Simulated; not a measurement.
Species: N0.5-. Configuration: [He] 2s2 2p(up 1.75, down 1.75) (fractional occupations, a model configuration).

All-electron calculation, scalar-relativistic Kohn-Sham, PBE, spin-polarised, spherical densities, point nucleus. Program: a radial shooting solver on a logarithmic mesh with Libxc functionals.

Energy parts (eV):
total: -1483.916
kinetic: 1480.648
electron-nucleus: -3528.074
Hartree: 745.987
exchange-correlation: -182.478

Orbitals (lengths in bohr, moments of r in powers of bohr; r(90%) holds 90 % of the orbital's charge):
orbital  occ.  eigenvalue (eV)    <r^4>  r(90%)     <r>
1s          2        -378.5204  0.01344   0.412  0.2297
2s          2         -13.0601    10.36    2.18   1.351
2p        3.5          -1.8082    47.98    2.99   1.653

The highest occupied level is 2p at -1.808 eV. Summed over all electrons, <r^2> = 17.97 bohr^2, which gives a Langevin (diamagnetic) susceptibility term of -14.2 x 10^-6 cm^3/mol.

The calculation behind this took 0.12 s of wall time on one thread (processor not recorded).
